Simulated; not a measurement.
`[CH3][AlH][O][SiH2]O` + `[CH3][SnH]([CH3])[OH]` → `[CH3][AlH][O][SiH2]C` + `[CH3][SnH]([OH])[OH]`  (redistribution)

Calculated with an electronic-structure code (gas phase, PBE0-D4/def2-TZVP geometries, no zero-point term in ΔE). CCSD(T)/CBS is the MP2 limit (def2-TZVPP, def2-QZVPP) plus CCSD(T) − MP2 in def2-TZVPP, frozen cores. def2 core potentials past Kr. For Sn outer-core shells are correlated without core-valence functions, which leaves a few kJ/mol of doubt a bond. Each species was taken in one conformer, which may not be the lowest.

`[CH3][AlH][O][SiH2]O`:

Cartesian coordinates in Å:
```
C -1.771 -1.903 0.325
Al 0.043 -1.214 0.364
O 0.362 0.339 -0.218
Si 0.781 1.857 -0.578
O 2.000 2.421 0.368
H -2.510 -1.119 0.149
H -1.881 -2.647 -0.472
H -2.024 -2.412 1.260
H 1.288 -2.040 0.889
H -0.349 2.777 -0.313
H 1.187 1.889 -2.009
H 2.874 2.052 0.236
```

`[CH3][SnH]([CH3])[OH]`:

```xyz
12

C    -0.582    0.862   -1.615
Sn    0.502    0.290    0.123
C     0.056   -1.691    0.790
O    -0.179    1.546    1.492
H    -0.337    1.890   -1.878
H    -0.339    0.210   -2.455
H    -1.651    0.793   -1.409
H     2.198    0.544   -0.013
H     0.344   -2.423    0.035
H     0.594   -1.906    1.713
H    -1.015   -1.775    0.977
H     0.411    1.659    2.239
```

`[CH3][AlH][O][SiH2]C`:

Cartesian coordinates in Å:
```
C -1.019 1.986 -1.261
Al -1.702 0.194 -0.942
O -0.764 -0.913 -0.083
Si 0.408 -1.670 0.751
C 1.790 -0.503 1.204
H -0.295 2.294 -0.503
H -1.822 2.728 -1.295
H -0.509 2.031 -2.230
H -3.105 -0.319 -1.462
H -0.175 -2.254 1.992
H 0.952 -2.785 -0.076
H 2.248 -0.070 0.312
H 1.425 0.314 1.832
H 2.569 -1.033 1.761
```

`[CH3][SnH]([OH])[OH]`:

```xyz
10

C     1.183    0.298   -1.022
Sn   -0.651    0.166    0.033
O    -0.512    0.930    1.841
O    -0.917   -1.771    0.253
H     1.028    0.052   -2.072
H     1.885   -0.415   -0.589
H     1.588    1.306   -0.941
H    -2.050    0.913   -0.593
H     0.173    0.518    2.373
H    -1.726   -1.998    0.717
```

```csv
species,CCSD(T)/CBS(def2) energy (Eh)
`[CH3][AlH][O][SiH2]O`,-723.86989
`[CH3][SnH]([CH3])[OH]`,-370.14409
`[CH3][AlH][O][SiH2]C`,-687.91022
`[CH3][SnH]([OH])[OH]`,-406.08036
```

Work out ΔE.

ΔE = (-687.91022) + (-406.08036) − (-723.86989) − (-370.14409) = 0.02340 Eh = +61.4 kJ/mol.

Largest T1 diagnostic among the species: 0.013.

From PBE to PBE0 (25 % exact exchange), in def2-TZVPP and without D4, ΔE moves by +6.0 kJ/mol.

Wall times of runs on species here (10 to 14 atoms): PBE0-D4/def2-TZVPP single point (4 runs), 1.4 to 3.4 s each; MP2/def2-QZVPP single point (4 runs), 11 to 26 s each; PBE0-D4/def2-TZVP relaxation (4 runs), 8.5 s to 2.5 min each; PBE0-D4/def2-TZVP vibrational analysis (3 runs), 1.7 to 3.1 min each; CCSD(T)/def2-TZVPP single point (4 runs), 2.4 to 4.9 min each. They ran on 4 threads of various AMD EPYC and Arm Neoverse processors (where recorded). Some hosts were shared, so the times are rough. The program was a development build.
